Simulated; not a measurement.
Reaction R1 → P1, each structure at its B3LYP-D3(BJ)/def2-TZVP stationary point, reached from a drawn start; harmonic modes at that level show minima.
R1, BH7O2Sn (SMILES B[O][SnH3].O) (charge 0, multiplicity 1):
```xyz
11

O      0.67539     0.20090     0.12399
Sn    -1.29570     0.12688     0.59849
H     -1.61667    -1.48518     1.02106
H     -2.11790     0.72203    -0.76576
H     -1.40329     1.19708     1.93162
B      1.63189     0.90831     0.74173
H      1.37815     1.60481     1.68956
H      2.75309     0.83044     0.32157
O     -0.22941    -1.62481    -1.70619
H      0.49142    -1.10040    -1.32017
H     -0.26699    -1.38015    -2.63599
```
P1, BH7O2Sn (SMILES BO.[OH][SnH3]) (charge 0, multiplicity 1):
```xyz
11

Sn    -1.1015     0.8667     1.2709
H     -2.2483    -0.1191     0.4993
H     -0.7007     2.2856     0.4120
H     -1.4650     1.1918     2.9112
O      0.5316    -0.2996     1.2990
H      1.2099    -0.0172     1.9202
B      0.6404    -0.7101    -2.0565
H      0.8527    -1.0122    -3.1935
H     -0.2033     0.1060    -1.7820
O      1.3599    -1.2976    -1.0930
H      1.1240    -0.9943    -0.1879
```

P less R. No zero-point or thermal terms; no spin–orbit coupling. One arrangement of each flexible species, with no search for the lowest. No counterpoise correction.

Correlated levels freeze the cores. In cc and def2 sets filled d and f shells under p-block atoms count as core.

Programs: an electronic-structure code (Gaussian basis) for Hartree–Fock, density functionals and correlated methods. All values are computed, each at the level named. Elements past Kr take the def2 small-core potentials, without spin–orbit coupling.

Total energies in hartree:

| structure | PBE/def2-TZVPPD | B3LYP/def2-TZVPPD | CCSD(T)/def2-TZVPPD |
|---|---|---|---|
| R1 | -393.692339 | -394.004707 | -392.740815 |
| P1 | -393.694380 | -394.006401 | -392.740422 |

Task: Work out the reaction energy at each level in kJ/mol (1 hartree = 2625.49964 kJ/mol), and say how far PBE/def2-TZVPPD lies from CCSD(T)/def2-TZVPPD.

Result: 
- PBE/def2-TZVPPD: (-393.694380) − (-393.692339) = -0.002041 hartree = -5.4 kJ/mol
- B3LYP/def2-TZVPPD: (-394.006401) − (-394.004707) = -0.001694 hartree = -4.4 kJ/mol
- CCSD(T)/def2-TZVPPD: (-392.740422) − (-392.740815) = 0.000393 hartree = 1.0 kJ/mol
PBE/def2-TZVPPD less CCSD(T)/def2-TZVPPD: -6.4 kJ/mol, and the two differ in sign. CCSD(T)/def2-TZVPPD is the level counted from, the highest shown, and no exact or measured value.

The program is a quantum-chemistry and plane-wave code.
